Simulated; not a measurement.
Species: Pb III. Configuration: [Xe] 4f14 5d10 6s1 7s1 (not the ground configuration).

Calculated with a radial shooting solver on a logarithmic mesh with Libxc functionals: scalar-relativistic Kohn-Sham, PBEsol, spin-unpolarised, spherical densities, point nucleus.

Energy parts (hartree):
total: -20874.8801
kinetic: 23601.0552
electron-nucleus: -52069.0005
Hartree: 7973.2283
exchange-correlation: -380.1631

Orbitals (lengths in bohr, moments of r in powers of bohr):
orbital  occ.  eigenvalue (hartree)   <1/r>
1s          2             -3238.750   101.4
2s          2             -579.9683   23.81
2p          6             -497.5625   20.90
3s          2             -139.8403   8.821
3p          6             -116.2188   7.977
3d         10             -92.14035   7.488
4s          2             -32.28251   3.800
4p          6             -24.54247   3.414
4d         10             -15.59152   3.069
4f         14              -5.70674   2.675
5s          2              -6.11821   1.599
5p          6              -3.97252   1.367
5d         10              -1.58452   1.023
6s          1              -1.15560  0.6081
7s          1              -0.41947  0.2650

The highest occupied level is 7s at -11.414 eV. Summed over all electrons, <r^2> = 64.54 bohr^2, which gives a Langevin (diamagnetic) susceptibility term of -51.1 x 10^-6 cm^3/mol. The density falls to 0.001 e/bohr^3 at r = 4.93 bohr.

Timing: the run behind this took 0.17 s (wall time) on one thread (processor not recorded).
